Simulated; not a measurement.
Reaction (ligand exchange at a Ge–O bond): `[CH3][Ge]([OH])([OH])[F]` + H–F → `[CH3][Ge]([OH])([F])[F]` + H₂O

Calculated with an electronic-structure code (gas phase, PBE0-D4/def2-TZVP geometries, no zero-point term in ΔE). CCSD(T)/CBS adds triple-zeta CCSD(T) − MP2 to the extrapolated MP2 energy (def2 sets, frozen cores). This one scheme is used for every species. DFT in def2-TZVPP. B3LYP here is the variant with VWN-RPA as its local correlation; programs differ in this. HSE06 is defined as in plane-wave codes. For Ge outer-core shells are correlated without core-valence functions, which leaves a few kJ/mol of doubt a bond. Scalar relativity is left out up to krypton. One conformer a species, not always the lowest.

| level | ΔE (kJ/mol) | difference from CCSD(T)/CBS |
| --- | --- | --- |
| LDA (SPW92) | -27.4 | 0.6 |
| PBE-D4 | -31.1 | -3.1 |
| revPBE-D4 | -29.8 | -1.8 |
| BLYP-D4 | -33.3 | -5.3 |
| r2SCAN-D4 | -33.9 | -5.9 |
| B97M-V | -37.4 | -9.4 |
| PBE0-D4 | -30.1 | -2.1 |
| B3LYP-D4 | -32.7 | -4.7 |
| r2SCANh-D4 | -33.1 | -5.1 |
| r2SCAN0-D4 | -32.0 | -4.0 |
| HSE06-D4 | -30.0 | -2.0 |
| BHLYP-D4 | -33.1 | -5.1 |
| CAM-B3LYP-D4 | -33.6 | -5.6 |
| ωB97X-V | -33.2 | -5.2 |
| ωB97M-V | -32.3 | -4.3 |
| B2PLYP | -32.8 | -4.8 |
| PBE-QIDH | -29.2 | -1.2 |
| PBE | -33.0 | -5.0 |
| revPBE | -34.7 | -6.7 |
| BLYP | -37.3 | -9.3 |
| r2SCAN | -34.4 | -6.4 |
| B3LYP | -35.8 | -7.8 |
| r2SCAN0 | -32.7 | -4.7 |
| HSE06 | -31.6 | -3.6 |
| BHLYP | -35.6 | -7.6 |
| CAM-B3LYP | -35.4 | -7.4 |
| RPA@PBE/def2-TZVPP | -28.8 | -0.8 |
| HF/def2-SVP | -38.6 | -10.6 |
| CCSD/def2-SVP | -35.0 | -7.0 |
| CCSD(T)/def2-SVP | -34.3 | -6.3 |
| HF/def2-TZVPP | -38.2 | -10.2 |
| MP2/def2-TZVPP | -26.3 | 1.7 |
| SCS-MP2/def2-TZVPP | -29.3 | -1.3 |
| CCSD/def2-TZVPP | -29.5 | -1.5 |
| CCSD(T)/def2-TZVPP | -28.3 | -0.3 |
| MP2/def2-QZVPP | -26.8 | 1.2 |
| SCS-MP2/def2-QZVPP | -29.9 | -1.9 |
| HF/CBS(def2) | -40.3 | -12.3 |
| MP2/CBS(def2) | -26.1 | 1.9 |
| CCSD/CBS(def2) | -29.2 | -1.2 |
| CCSD(T)/CBS | -28.0 | 0 |

Largest T1 diagnostic among the species: 0.012.

Leaving LDA and LC-ωPBE aside and taking each functional with its dispersion term where it has one, the values spread over 8.2 kJ/mol, from B97M-V to PBE-QIDH. LDA lies +5.6 kJ/mol from PBE without D4. In def2-TZVPP, CCSD(T) changes the Hartree–Fock value by +9.9 kJ/mol (the triples alone add +1.2 kJ/mol) and MP2 changes it by +11.8 kJ/mol.

CCSD(T)/CBS has its own doubt, a few kJ/mol and more with outer-core shells, so smaller differences from it don't rank the levels.

Wall times of runs on species here (2 to 10 atoms): BLYP-D4/def2-TZVPP single point (4 runs), 0.15 to 1.5 s each on 2 to 4 threads; CCSD(T)/def2-QZVPP single point (2 runs), 0.75 to 1.4 s each on 2 threads; r2SCANh-D4/def2-TZVPP single point (4 runs), 0.4 to 3.9 s each on 2 to 4 threads; wB97X-V/def2-TZVPP single point (4 runs), 0.4 to 5.5 s each on 2 to 4 threads; wB97M-V/def2-TZVPP single point (4 runs), 0.55 to 7.5 s each on 2 to 4 threads; PBE0-D4/def2-TZVP vibrational analysis (4 runs), 0.8 s to 1.7 min each on 2 to 4 threads. The processor was Intel Xeon 6975P-C (where recorded). Some hosts were shared, so the times are rough. The program was a development build.
